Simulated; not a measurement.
Relaxation path of [Li(Me)]+ (multiplicity 4; pre-relaxed with PBE0/def2-TZVP). Calculation: frozen-core CCSD(T)/def2-TZVP, unrestricted as run.

```xyz
5

Li    -1.6185    -0.6936    -1.3382
C      0.0063     0.5577    -0.4337
H      1.0671    -1.3797     2.3338
H      0.4033     0.0422     0.4331
H      0.1418     1.4734    -0.9949
```
Charge +1, spin multiplicity 4.

Energy above the end point at the optimiser's evaluations (trial steps that it rejected included):

(evaluation, kcal/mol): (1, 0.08); (2, 0.05); (3, 0.03); (4, 0.01); (5, 0.00); (6, 0.00); (7, 0.00); (8, 0.00); (9, 0.00); (10, 0.00); (11, 0.00); (12, 0.00); (13, 0.00)

Distances along the way (Å):

```tsv
evaluation	H3–H4	C2–H3
1	2.46	3.54
3	2.49	3.57
5	2.69	3.76
8	2.75	3.82
10	2.74	3.81
13	2.74	3.82
```

Outcome: it ends as a complex of CH2Li + H (closest contact H3···H4 2.7 Å, total charge +1); minimum of the loosely bound pieces (Cs). Frozen core orbitals: 1, fewer than the noble-gas cores hold. Which piece holds the charge and spin is not read from the run. Distances between the pieces and their soft modes are only loosely converged. At this level the state lies 113.6 kcal/mol above the end found at multiplicity 2. <S²> of the reference = 3.77.
